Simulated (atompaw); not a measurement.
# gallium (Ga) PAW (atompaw): all-electron and pseudo phase curves

Ga (Z = 31), PAW, made with atompaw 4.2.0.5 (PBE, scalar-relativistic). Core [Ne], reference 3s2 3p6 3d10 4s2 4p1. Waves: 3s (bound): rc 1.00 bohr; 4s (bound): rc 1.25 bohr; 3p (bound): rc 1.00 bohr; 4p (bound): rc 1.30 bohr; 3d (bound): rc 1.30 bohr; 3d channel at -0.35 Ry: rc 1.30 bohr. Local part: troulliermartins scheme with l = 3 at 0 Ry, radius 1.30 bohr. Core correction: smooth core density matched at 0.85 bohr. Augmentation charge: sinc compensation charge, radius 1.05 bohr; PAW radius 1.30 bohr; waves and projectors: custom polynom gramschmidtortho.

The phase is arctan(r·u′/u) with u = r·R(r), unwrapped; energies in Ry, scanned from -13 to 5 Ry. A pole is an energy at which the radial function vanishes at the test radius. The pseudo phase is shifted by a multiple of π to meet the all-electron one at the reference energy, and phase errors are pseudo minus all-electron; the curves can meet again beyond the range given. Levels narrower than the energy grid can be missing from the lists of poles.

| channel | radius (bohr) | reference energy (Ry) | poles, all-electron | poles, pseudo | unbroken range about the reference energy with phases within 0.05 rad | phase error 1 Ry above the reference energy (rad) |
| --- | --- | --- | --- | --- | --- | --- |
| s | 1.30 | -0.66 | -10.33 | -10.33 | the whole range | -0.000 |
| p | 1.30 | -0.19 | -6.50 | -6.50 | the whole range | +0.000 |
| d | 1.30 | -1.41 | -0.19 | -0.19 | the whole range | -0.000 |

Phases in the s channel:

| E (Ry) | all-electron | pseudo |
| --- | --- | --- |
| -13.00 | 1.213 | 1.213 |
| -12.04 | 1.016 | 1.015 |
| -11.08 | -1.042 | -1.042 |
| -10.12 | -1.613 | -1.613 |
| -9.16 | -1.711 | -1.711 |
| -8.20 | -1.759 | -1.759 |
| -7.24 | -1.794 | -1.794 |
| -6.28 | -1.824 | -1.824 |
| -5.32 | -1.855 | -1.855 |
| -4.36 | -1.889 | -1.889 |
| -3.40 | -1.930 | -1.930 |
| -2.44 | -1.980 | -1.980 |
| -1.48 | -2.046 | -2.046 |
| -0.52 | -2.138 | -2.138 |
| 0.44 | -2.275 | -2.275 |
| 1.40 | -2.492 | -2.493 |
| 2.36 | -2.843 | -2.845 |
| 3.32 | -3.325 | -3.329 |
| 4.28 | -3.774 | -3.780 |

The atompaw run behind this took 10 s (wall time) on one thread (processor not recorded).
